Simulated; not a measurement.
Pd II, configuration [Kr] 4d9. All-electron calculation, Dirac Kohn-Sham, BLYP, spin-unpolarised, spherical densities, point nucleus; open shells fill j = l - 1/2 first. Program: a radial shooting solver on a logarithmic mesh with Libxc functionals.

Normalised radial functions P(r) = r R(r) (large component), r in bohr:

r,3d3/2
0.002661,0.0001
0.003577,0.0002
0.004809,0.0004
0.006466,0.0008
0.008693,0.0018
0.01169,0.0041
0.01571,0.0090
0.02113,0.0196
0.0284,0.0418
0.03819,0.0864
0.05134,0.1717
0.06903,0.3233
0.09281,0.5671
0.1248,0.9085
0.1678,1.2988
0.2255,1.6134
0.3032,1.6876
0.4077,1.4323
0.5481,0.9428
0.737,0.4537
0.9908,0.1477
1.332,0.0293
1.791,0.0031
2.408,0.0001
3.237,0.0000
4.353,0.0000
5.852,0.0000
7.868,0.0000
10.58,0.0000

3d3/2: eigenvalue -339.97 eV, 0 radial nodes, <r> = 0.356 bohr, 90 % of the charge inside 0.564 bohr.

Run time: the run behind this took 0.14 s of wall time on one thread (processor not recorded).
